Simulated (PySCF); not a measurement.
PySCF input (TPSSh/def2-TZVPD):

```python
from pyscf import gto, scf, dft

mol = gto.M(
    atom='''
    Bi   -0.00000000   -0.00000000   -0.66894047
    B     0.00000000    0.00000000    1.37460998
    B     0.00000000    0.00000000    2.98974736
    O     0.00000000    0.00000000    4.21253402
    ''',
    basis='def2-tzvpd',
    ecp='def2-tzvp',
    charge=-1,
    spin=0,
    verbose=4,
)

mf = dft.RKS(mol, xc='tpssh').density_fit(auxbasis='def2-universal-jkfit')
mf.grids.level = 3
mf.conv_tol = 1e-9
mf.max_cycle = 100
mf.max_memory = 1500
mf.kernel()
if not mf.converged:
    mf = mf.newton()
    mf.kernel(mf.make_rdm1())
mf.analyze()
```

Output:

```
ECP def2-tzvp not found for  O
ECP def2-tzvp not found for  B
PySCF version 2.14.0

[INPUT] verbose = 4
[INPUT] num. atoms = 4
[INPUT] num. electrons = 42
[INPUT] charge = -1
[INPUT] spin (= nelec alpha-beta = 2S) = 0
[INPUT] symmetry False subgroup None
[INPUT] Mole.unit = angstrom
[INPUT] Symbol           X                Y                Z      unit          X                Y                Z       unit  Magmom
[INPUT]  1 Bi     0.000000000000   0.000000000000  -0.668940470000 AA    0.000000000000   0.000000000000  -1.264114281938 Bohr   0.0
[INPUT]  2 B      0.000000000000   0.000000000000   1.374609980000 AA    0.000000000000   0.000000000000   2.597636390294 Bohr   0.0
[INPUT]  3 B      0.000000000000   0.000000000000   2.989747360000 AA    0.000000000000   0.000000000000   5.649803692041 Bohr   0.0
[INPUT]  4 O      0.000000000000   0.000000000000   4.212534020000 AA    0.000000000000   0.000000000000   7.960535588213 Bohr   0.0

nuclear repulsion = 99.318998372805
number of shells = 58
number of NR pGTOs = 256
number of NR cGTOs = 170
basis = def2-tzvpd
ecp = def2-tzvp

******** <class 'pyscf.df.df_jk.DFRKS'> ********
method = DFRKS
initial guess = minao
damping factor = 0
level_shift factor = 0
DIIS = <class 'pyscf.scf.diis.CDIIS'>
diis_start_cycle = 1
diis_space = 8
diis_damp = 0
SCF conv_tol = 1e-09
SCF conv_tol_grad = None
SCF max_cycles = 100
direct_scf = False
XC library pyscf.dft.libxc version 7.1.2
    S. Lehtola, C. Steigemann, M. J. T. Oliveira, and M. A. L. Marques,  SoftwareX 7, 1–5 (2018)
XC functionals = tpssh
    V. N. Staroverov, G. E. Scuseria, J. Tao, and J. P. Perdew,  J. Chem. Phys. 119, 12129 (2003)
radial grids:
    Treutler-Ahlrichs [JCP 102, 346 (1995); DOI:10.1063/1.469408] (M4) radial grids

becke partition: Becke, JCP 88, 2547 (1988); DOI:10.1063/1.454033
pruning grids: <function nwchem_prune>
grids dens level: 3
symmetrized grids: False
atomic radii adjust function: <function treutler_atomic_radii_adjust>
small_rho_cutoff = 0
Set gradient conv threshold to 3.16228e-05
Initial guess from minao.
tot grids = 65624
******** <class 'pyscf.df.df.DF'> ********
auxbasis = def2-universal-jkfit
init E= -305.24483083995
  HOMO = -0.620808459621616  LUMO = -0.48237592619704  gap/eV = 3.76694
cycle= 1 E= -337.651493528646  delta_E= -32.4  |g|= 2.83  |ddm|= 63.7
  HOMO = 0.133127873704109  LUMO = 0.147649211682985  gap/eV = 0.39515
cycle= 2 E= -286.328757690835  delta_E= 51.3  |g|= 11.9  |ddm|= 1.54e+03
[...]
cycle= 14 E= -339.637822763253  delta_E= -6e-11  |g|= 8.07e-06  |ddm|= 0.00012
  HOMO = -0.0270003902184281  LUMO = 0.0814308731270359  gap/eV = 2.95056
Extra cycle  E= -339.63782276276  delta_E= 4.93e-10  |g|= 3.64e-05  |ddm|= 5.97e-05
converged SCF energy = -339.63782276276
**** SCF Summaries ****
Total Energy =                        -339.637822762759583
Nuclear Repulsion Energy =              99.318998372804955
One-electron Energy =                 -748.447844340631036
Two-electron Energy =                  309.491023205066483
Two-electron Coulomb Energy =          343.458907036098651
DFT Exchange-Correlation Energy =      -33.967883831032154
HOMO-LUMO gap [eV] =                     2.950564963529698
**** MO energy ****
MO #1   energy= -18.8798469203384  occ= 2
MO #2   energy= -6.53624709233213  occ= 2
MO #3   energy= -6.53374221361956  occ= 2
MO #4   energy= -5.69576385680859  occ= 2
MO #5   energy= -3.44189977447874  occ= 2
MO #6   energy= -3.44189977447874  occ= 2
MO #7   energy= -3.43823650838561  occ= 2
MO #8   energy= -0.82144091116641  occ= 2
MO #9   energy= -0.818038983070116 occ= 2
MO #10  energy= -0.818038165961695 occ= 2
MO #11  energy= -0.815606328848538 occ= 2
MO #12  energy= -0.815606328848521 occ= 2
MO #13  energy= -0.787818721242761 occ= 2
MO #14  energy= -0.388024805283418 occ= 2
MO #15  energy= -0.287111154034779 occ= 2
MO #16  energy= -0.222587955452074 occ= 2
MO #17  energy= -0.172903995121205 occ= 2
MO #18  energy= -0.172903995121203 occ= 2
MO #19  energy= -0.0920101354914848 occ= 2
MO #20  energy= -0.0270003902184401 occ= 2
MO #21  energy= -0.0270003902184281 occ= 2
MO #22  energy= 0.0814308731270359 occ= 0
MO #23  energy= 0.0814308731270534 occ= 0
MO #24  energy= 0.118006114535713  occ= 0
MO #25  energy= 0.128190050803315  occ= 0
MO #26  energy= 0.155155455966199  occ= 0
MO #27  energy= 0.182014114871847  occ= 0
MO #28  energy= 0.182014114871861  occ= 0
MO #29  energy= 0.195702444568417  occ= 0
MO #30  energy= 0.204306280528532  occ= 0
MO #31  energy= 0.204306282501116  occ= 0
MO #32  energy= 0.21173061911647   occ= 0
MO #33  energy= 0.211730619116612  occ= 0
MO #34  energy= 0.232927607167623  occ= 0
MO #35  energy= 0.240865376656888  occ= 0
MO #36  energy= 0.240865376657124  occ= 0
MO #37  energy= 0.246632059005428  occ= 0
MO #38  energy= 0.254640387020274  occ= 0
MO #39  energy= 0.269178315801736  occ= 0
MO #40  energy= 0.26917886805156   occ= 0
MO #41  energy= 0.284003862959237  occ= 0
MO #42  energy= 0.284003862959241  occ= 0
MO #43  energy= 0.310543409921742  occ= 0
MO #44  energy= 0.341056915721059  occ= 0
MO #45  energy= 0.341057691377736  occ= 0
MO #46  energy= 0.3592041685547    occ= 0
MO #47  energy= 0.369443879372915  occ= 0
MO #48  energy= 0.369443879373677  occ= 0
MO #49  energy= 0.38505308330811   occ= 0
MO #50  energy= 0.398482426698218  occ= 0
MO #51  energy= 0.398482426698654  occ= 0
MO #52  energy= 0.42164188873562   occ= 0
MO #53  energy= 0.439668884396356  occ= 0
MO #54  energy= 0.439668884396897  occ= 0
MO #55  energy= 0.456791585879896  occ= 0
MO #56  energy= 0.489324997696523  occ= 0
MO #57  energy= 0.489325283080216  occ= 0
MO #58  energy= 0.50413639289598   occ= 0
MO #59  energy= 0.554788647194155  occ= 0
MO #60  energy= 0.554788647194413  occ= 0
MO #61  energy= 0.592853262448744  occ= 0
MO #62  energy= 0.604718637348683  occ= 0
MO #63  energy= 0.604718810346178  occ= 0
MO #64  energy= 0.605881221284799  occ= 0
MO #65  energy= 0.654927792629064  occ= 0
MO #66  energy= 0.654927792633426  occ= 0
MO #67  energy= 0.674549882395497  occ= 0
MO #68  energy= 0.674549882397064  occ= 0
MO #69  energy= 0.687274233133053  occ= 0
MO #70  energy= 0.687274691313171  occ= 0
MO #71  energy= 0.704194311902043  occ= 0
MO #72  energy= 0.71147153183816   occ= 0
MO #73  energy= 0.773485376207741  occ= 0
MO #74  energy= 0.773485419490583  occ= 0
MO #75  energy= 0.780245451859025  occ= 0
MO #76  energy= 0.780245451859252  occ= 0
MO #77  energy= 0.847976619821797  occ= 0
MO #78  energy= 0.847976619821813  occ= 0
MO #79  energy= 0.866939117584377  occ= 0
MO #80  energy= 0.87637240231386   occ= 0
MO #81  energy= 0.940937704882195  occ= 0
MO #82  energy= 0.962061500546163  occ= 0
MO #83  energy= 0.962061599320584  occ= 0
MO #84  energy= 0.975027496325662  occ= 0
MO #85  energy= 0.975027496326356  occ= 0
MO #86  energy= 1.03643004685945   occ= 0
MO #87  energy= 1.03643004685946   occ= 0
MO #88  energy= 1.11185320530607   occ= 0
MO #89  energy= 1.1118532053062    occ= 0
MO #90  energy= 1.14407045692233   occ= 0
MO #91  energy= 1.18503831755822   occ= 0
MO #92  energy= 1.22318518815532   occ= 0
MO #93  energy= 1.25193875887536   occ= 0
MO #94  energy= 1.25193875887545   occ= 0
MO #95  energy= 1.28343612280913   occ= 0
MO #96  energy= 1.35488574867018   occ= 0
MO #97  energy= 1.35488574867023   occ= 0
MO #98  energy= 1.40158529790515   occ= 0
MO #99  energy= 1.40158529790656   occ= 0
MO #100 energy= 1.41504693119687   occ= 0
MO #101 energy= 1.41816950947292   occ= 0
MO #102 energy= 1.4181705203257    occ= 0
MO #103 energy= 1.45270834722945   occ= 0
MO #104 energy= 1.57782881308013   occ= 0
MO #105 energy= 1.63857922866503   occ= 0
MO #106 energy= 1.63857922866525   occ= 0
MO #107 energy= 1.76132398400686   occ= 0
[...]
```
